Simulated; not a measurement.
Exchange energies: the exact (Fock) value of the Kohn-Sham orbitals and density-functional approximations, in hartree. Species: Og [Rn] 5f14 6d10 7s2 7p6; He [He]. Method: non-relativistic Kohn-Sham, LDA (Slater exchange, Perdew-Wang correlation), spin-polarised, spherical densities, point nucleus; computed with a radial shooting solver on a logarithmic mesh with Libxc functionals. Every spin shell is full or empty, so the densities are truly spherical. Functionals are evaluated on that one density, not self-consistently.

| functional | Og | He |
|---|---|---|
| exact | -645.651 | -0.997931 |
| LDA | -624.88 | -0.86174 |
| OPTX | -660.45 | -1.0010 |
| SOGGA | -635.51 | -0.94220 |
| G96 | -648.55 | -1.0037 |
| APBE | -646.55 | -1.0059 |
| TPSS | -642.18 | -1.0043 |
| revTPSS | -639.86 | -1.0035 |
| SCAN | -645.10 | -1.0045 |
| r2SCAN | -643.71 | -1.0045 |
| MS2 | -641.05 | -1.0067 |
| Tao-Mo | -640.20 | -1.0067 |
| MVS | -645.49 | -1.0051 |

Time and hardware: of two timed runs behind this, the shorter took 0.1 s of wall time and the longer 0.51 s, on one thread (processor not recorded).
